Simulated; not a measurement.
Kinetic energies: the exact non-interacting value of the Kohn-Sham orbitals and orbital-free approximations, as 100 (|E| - |E exact|)/|E exact|, negative where the magnitude is too small. Species: Br2+ [Ar] 3d10 4s2 4p3; Th22+ [Xe] 4f14; Hg [Hg]; Au+ [Xe] 4f14 5d10; Se+ [Ar] 3d10 4s2 4p3. All-electron calculation, non-relativistic Kohn-Sham, exchange-only PBE, spin-polarised, spherical densities, point nucleus. Program: a radial shooting solver on a logarithmic mesh with Libxc functionals. Every spin shell is full or empty, so the densities are truly spherical. Functionals are evaluated on that one density, not self-consistently.

| functional | Br2+ | Th22+ | Hg | Au+ | Se+ |
|---|---|---|---|---|---|
| exact (hartree) | 2570.96 | 24183.6 | 18407.8 | 17864.1 | 2399.25 |
| Thomas-Fermi | -5.95 | -4.47 | -4.62 | -4.65 | -6.02 |
| von Weizsacker | -53.15 | -65.66 | -64.60 | -64.44 | -52.71 |
| TF + vW | +40.90 | +29.87 | +30.78 | +30.91 | +41.27 |
| TF + vW/9 | -0.74 | -0.65 | -0.69 | -0.70 | -0.76 |
| TF + vW/5 | +3.42 | +2.40 | +2.46 | +2.47 | +3.44 |
| LC94 | +0.02 | +0.04 | +0.02 | +0.01 | 0.00 |
| APBEK | +0.10 | +0.06 | +0.04 | +0.04 | +0.08 |
| Pearson | -1.10 | -0.80 | -0.84 | -0.85 | -1.13 |
| LKT | +22.05 | +15.41 | +15.91 | +15.98 | +22.28 |
| PG1 | +17.43 | +12.01 | +12.40 | +12.45 | +17.62 |
| DePristo-Kress | -0.09 | -0.19 | -0.20 | -0.21 | -0.11 |
| Ernzerhof | -0.39 | -0.45 | -0.48 | -0.48 | -0.41 |

Run times: 5 timed runs behind this needed 0.26 to 0.43 s of wall time each (median 0.35 s), on one thread (processor not recorded).
